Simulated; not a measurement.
Reaction (substitution at a C–C bond): `C#CC[SiH3]` + `[AsH3]` → `[SiH3]C[AsH2]` + `C#C`

Isolated molecules relaxed with PBE0-D4/def2-TZVP; ΔE leaves out vibrations. CBS: MP2 limit from def2 TZ/QZ plus the TZ coupled-cluster correction, frozen cores. This one scheme is used for every species. For As outer-core shells are correlated without core-valence functions, which leaves a few kJ/mol of doubt a bond. Scalar relativity is left out up to krypton.

`C#CC[SiH3]`:

Cartesian coordinates in Å:
```
C 1.051 1.808 -1.120
C 0.910 0.832 -0.435
C 0.675 -0.341 0.376
Si -1.159 -0.808 0.371
H 1.192 2.673 -1.724
H 1.256 -1.191 0.003
H 0.991 -0.166 1.410
H -1.597 -1.101 -1.017
H -1.962 0.311 0.922
H -1.356 -2.018 1.215
```

`[AsH3]`:

Z-matrix (Å, degrees):
```
As
H 1 1.522
H 1 1.522 2 92.0
H 1 1.522 2 92.0 3 -92.1
```

`[SiH3]C[AsH2]`:

Z-matrix (Å, degrees):
```
Si
C 1 1.867
H 1 1.487 2 109.7
H 1 1.491 2 111.7 3 120.3
H 1 1.487 2 109.7 3 -119.5
As 2 1.981 1 114.3 3 59.8
H 2 1.093 1 111.0 3 -60.9
H 2 1.093 1 111.0 3 -179.5
H 6 1.526 2 95.8 1 -45.9
H 6 1.526 2 95.8 1 46.2
```

`C#C`:

```xyz
4

C    -0.097   -0.321   -0.496
C     0.097    0.321    0.496
H    -0.269   -0.891   -1.378
H     0.269    0.891    1.378
```

```
        species  CCSD(T)/CBS(def2) energy (Eh)
   `C#CC[SiH3]`                     -406.77430
       `[AsH3]`                    -2236.79077
`[SiH3]C[AsH2]`                    -2566.33655
          `C#C`                      -77.22717
```

Problem. Work out ΔE.

Solution. ΔE = (-2566.33655) + (-77.22717) − (-406.77430) − (-2236.79077) = 0.00135 Eh = +0.8 kcal/mol.

Largest T1 diagnostic among the species: 0.013.

The D4 term adds −1.1 kcal/mol with B3LYP and −0.5 kcal/mol with PBE0; it sums over pairs of atoms, weighted by their polarisabilities, and B3LYP, whose exchange is more repulsive, gets the larger term. At CCSD(T), def2-SVP lies +4.2 kcal/mol from the extrapolated value and def2-TZVPP +0.1 kcal/mol. Leaving LDA and LC-ωPBE aside and taking each functional with its dispersion term where it has one, the values, not all of them listed here, spread over 1.6 kcal/mol, from ωB97M-V to B97M-V. LDA lies +1.6 kcal/mol from PBE without D4.

B3LYP here is the variant with VWN-RPA as its local correlation; programs differ in this.

Wall-clock times of runs on species here (4 to 10 atoms): PBE0-D4/def2-TZVPP single point (4 runs), 0.35 to 5.5 s each; CCSD(T)/def2-SVP single point (4 runs), 0.25 to 6.5 s each; B97M-V/def2-TZVPP single point (4 runs), 0.85 to 16 s each; wB97M-V/def2-TZVPP single point (4 runs), 1.1 to 20 s each; CCSD(T)/def2-TZVPP single point (4 runs), 0.95 s to 2.6 min each; PBE0-D4/def2-TZVP vibrational analysis (4 runs), 4.7 s to 3.5 min each. They ran on 2 threads of AMD EPYC 9R14 or Arm Neoverse V1 (where recorded). Some hosts were shared, and the program was a development build.
